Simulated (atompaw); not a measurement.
# Building the PAW (atompaw) potential for sulfur (LDA (PW92), scalar-relativistic).

| Quantity | Value |
| --- | --- |
| Element | S |
| Generator | atompaw 4.2.0.5 |
| Type | PAW |
| Functional | LDA (PW92) |
| Relativity | scalar-relativistic |
| Frozen core | [Ne] |
| Valence charge | 6 |
| Reference configuration | 3s2 3p4 |
| Partial waves | 3s (bound): rc 1.50 bohr; 3s channel at -0.9 Ry: rc 1.50 bohr; 3p (bound): rc 1.50 bohr; 3p channel at 1.8 Ry: rc 1.50 bohr; 3d channel at 0.3 Ry: rc 1.50 bohr; 3d channel at 1.3 Ry: rc 1.50 bohr |
| Local potential | bessel scheme, radius 1.50 bohr |
| Core correction | smooth core density matched at 1.40 bohr |
| Augmentation charge | sinc compensation charge, radius 1.25 bohr; PAW radius 1.50 bohr; waves and projectors: custom polynom vanderbiltortho |

Question: Estimate the cutoffs (Ry, on a coarse ladder) from which the occupation-weighted sum of valence levels, in a spherical-Bessel basis at the reference potential, stays within 10 and 1 mRy of its value at 400 Ry.

Answer: 21 Ry and 35 Ry.

Question: What does a ghost test show?

Answer: No extra level below or beside the all-electron valence levels (s, p, d, f tested).

Question: Is the overlap operator S = 1 + Σ q|β⟩⟨β| positive definite (Bessel basis up to 400 Ry)?

Answer: Yes: its lowest eigenvalue is 0.30 (s channel).

Run time: the atompaw run behind this took 1 s (wall time) on one thread (processor not recorded).
